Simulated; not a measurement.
The lithium ion Li2+, configuration 1s1 (the NIST ground configuration).

Method: scalar-relativistic Kohn-Sham, XLYP, spin-polarised, spherical densities, finite nucleus; open shells are filled with parallel spins first; Fermi nuclear charge, rms radius 2.444 fm; computed with a radial shooting solver on a logarithmic mesh with Libxc functionals.

Energy parts (hartree):
total: -4.49863
kinetic: 4.49973
electron-nucleus: -8.99956
Hartree: 0.93321
exchange-correlation: -0.93201

Orbitals (lengths in bohr, moments of r in powers of bohr):
orbital  occ.  eigenvalue (hartree)   <r^2>     <r>
1s up       1              -3.81349  0.3406  0.5037

The highest occupied level is 1s up at -103.77 eV. The density falls to 0.001 e/bohr^3 at r = 1.53 bohr. Summed over all electrons, <r^2> = 0.3406 bohr^2, which gives a Langevin (diamagnetic) susceptibility term of -0.27 x 10^-6 cm^3/mol.

The calculation behind this took 0.08 s of wall time on one thread (processor not recorded).
